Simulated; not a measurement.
Input (PBE0/def2-SVP):

Input:
```yaml
crystal:
  periodic: [false, false, false]
  atoms:
    - {symbol: C, position_ang: [-0.00754564, -0.00103938, 0.55491388]}
    - {symbol: F, position_ang: [1.05795691, -0.70184003, -0.11026606]}
    - {symbol: F, position_ang: [0.08146965, 1.26609935, -0.11985815]}
    - {symbol: F, position_ang: [-1.13439613, -0.56356641, -0.13981838]}
basis:
  gaussian:
    orbitals: def2-SVP
hamiltonian:
  xc: {name: PBE0}
total_charge: -1
```

End of the output:

```
integrals: 0.01 GiB planned
534 factors; integrals over basis functions are off by at most 1.3e-3 eV
mean field: 0.14 GiB planned
mean field evaluation 1: about -9169.6098 eV, gradient 2.0e1 eV
mean field evaluation 2: about -9170.0585 eV, gradient 1.1e1 eV
mean field evaluation 4: about -9170.2324 eV, gradient 1.3e0 eV
mean field evaluation 8: about -9170.3754 eV, gradient 1.3e-2 eV
mean field evaluation 16: about -9170.3754 eV, gradient 1.5e-5 eV
mean field -9170.37536747 eV, -337.0050788509 hartree, gradient 1.5e-5 eV, S^2 0.000000; 0 other end points of the search recorded, 0 dependent functions left out
reference -9170.37537623 eV, -337.0050791727 hartree; 17, 17 occupied and 39, 39 virtual orbitals, 534 factors
Total energy: -9170.37537623 eV, -337.0050791727 hartree
```
